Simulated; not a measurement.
Reactions of `[OH][Ge]([OH])([OH])[OH]`.

Isolated molecules relaxed with PBE0-D4/def2-TZVP; ΔE leaves out vibrations. CBS: MP2 limit from def2 TZ/QZ plus the TZ coupled-cluster correction, frozen cores. This one scheme is used for every species. Functionals use def2-TZVPP. B3LYP here is the variant with VWN-RPA as its local correlation; programs differ in this. Elements past krypton have def2 core potentials. For Ge, Sn outer-core shells are correlated without core-valence functions, which leaves a few kJ/mol of doubt a bond. Scalar relativity is left out up to krypton. One conformer a species, not always the lowest.

```csv
reaction,CCSD/CBS(def2) (kcal/mol),MP2/CBS(def2) (kcal/mol),B3LYP-D4 (kcal/mol),PBE0-D4 (kcal/mol),CCSD(T)/CBS(def2) (kcal/mol)
`[OH][Ge]([OH])([OH])[OH]` + `C#C[SiH3]` → `[OH][Ge]([OH])([OH])[SiH3]` + `C#CO`,41.4,43.4,35.8,33.5,41.1
`[OH][Ge]([OH])([OH])[OH]` + `[F][SnH]([F])[SiH3]` → `[OH][GeH]([OH])[OH]` + `[OH][Sn]([F])([F])[SiH3]`,2.6,1.2,2.5,3.5,2.1
`[OH][Ge]([OH])([OH])[OH]` + `C=[CH][AlH2]` → `[OH][GeH]([OH])[OH]` + `O/C=[CH]\[AlH2]`,22.6,22.3,18.5,16.9,21.9
`[OH][Ge]([OH])([OH])[OH]` + `BOC[SiH3]` → `[OH][Ge]([OH])([OH])[SiH3]` + `BOCO`,16.9,18.4,14.3,13.1,16.7
```

Largest T1 diagnostic: 0.015, for `[OH][Sn]([F])([F])[SiH3]`.

Wall times of runs on species here (5 to 11 atoms): PBE0-D4/def2-TZVPP single point (11 runs), 0.45 to 5.5 s each; PBE0-D4/def2-TZVP vibrational analysis (10 runs), 10 s to 4.3 min each. They ran on 2 to 4 threads of various AMD EPYC, Arm Neoverse and Intel Xeon processors (where recorded). Some hosts were shared, and the program was a development build.
